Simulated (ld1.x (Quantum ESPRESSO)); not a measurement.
# magnesium PAW: all-electron and pseudo phase curves

ld1.x (Quantum ESPRESSO) 7.5 input, shortened:

```
&input
   title='Mg', zed=12., rel=1, dft='PBE', iswitch=3,
   config='[Ne] 3s1 3p1 3d-2'
 /
 &inputp
   pseudotype=3, lpaw=.true., tm=.true., lloc=-1, rcloc=1.25,
   nlcc=.true., new_core_ps=.true.,
   which_augfun='PSQ', rmatch_augfun=0.80
 /
5
2S  1  0   2.00   0.00  1.25  1.35  0.0
3S  2  0   1.00   0.00  1.25  1.35  0.0
2P  2  1   6.00   0.00  1.05  1.20  0.0
3P  3  1   1.00   0.00  1.05  1.20  0.0
3D  3  2  -2.00   0.10  0.90  1.15  0.0
 &test
   configts(1)='2s2 2p6 3s1 3p1'
 /
```

The phase is arctan(r·u′/u) with u = r·R(r), unwrapped; energies in Ry, scanned from -8 to 5 Ry. A pole is an energy at which the radial function vanishes at the test radius. The pseudo phase is shifted by a multiple of π to meet the all-electron one at the reference energy, and phase errors are pseudo minus all-electron; the curves can meet again beyond the range given. Levels narrower than the energy grid can be missing from the lists of poles.

Task: For each channel, where are the poles, and over which energies does the pseudopotential scatter like the atom?

Result:

```csv
channel,radius (bohr),reference energy (Ry),"poles, all-electron","poles, pseudo",unbroken range about the reference energy with phases within 0.05 rad,phase error 1 Ry above the reference energy (rad)
s,1.50,-0.42,-5.63,-5.63,below 2.0,-0.002
p,1.50,-0.15,-3.13,-3.13,the whole range,-0.000
d,1.50,0.10,none,none,the whole range,+0.000
```

Phases in the p channel:

```csv
E (Ry),all-electron,pseudo
-8.00,1.306,1.306
-7.76,1.300,1.300
-7.52,1.293,1.293
-7.28,1.286,1.286
-7.04,1.278,1.278
-6.80,1.269,1.269
-6.56,1.259,1.259
-6.32,1.248,1.248
-6.08,1.234,1.234
-5.84,1.218,1.218
-5.60,1.199,1.199
-5.36,1.175,1.175
-5.12,1.143,1.143
-4.88,1.098,1.098
-4.64,1.031,1.030
-4.40,0.913,0.913
-4.16,0.664,0.664
-3.92,0.001,0.001
-3.68,-0.951,-0.951
-3.44,-1.369,-1.369
-3.20,-1.541,-1.541
-2.96,-1.633,-1.633
-2.72,-1.691,-1.691
-2.48,-1.733,-1.733
-2.24,-1.766,-1.766
-2.00,-1.793,-1.793
-1.76,-1.818,-1.818
-1.52,-1.841,-1.841
-1.28,-1.863,-1.863
-1.04,-1.884,-1.884
-0.80,-1.906,-1.906
-0.56,-1.929,-1.929
-0.32,-1.953,-1.953
-0.08,-1.979,-1.979
0.16,-2.007,-2.007
0.40,-2.038,-2.038
0.64,-2.073,-2.073
0.88,-2.113,-2.113
1.12,-2.158,-2.158
1.36,-2.211,-2.211
1.60,-2.274,-2.274
1.84,-2.348,-2.348
2.08,-2.437,-2.438
2.32,-2.545,-2.546
2.56,-2.675,-2.676
2.80,-2.829,-2.830
3.04,-3.005,-3.007
3.28,-3.198,-3.200
3.52,-3.393,-3.395
3.76,-3.578,-3.580
4.00,-3.743,-3.745
4.24,-3.883,-3.885
4.48,-4.000,-4.002
4.72,-4.097,-4.099
4.96,-4.178,-4.179
```

The calculation behind this took 1.3 s on one thread (processor not recorded).
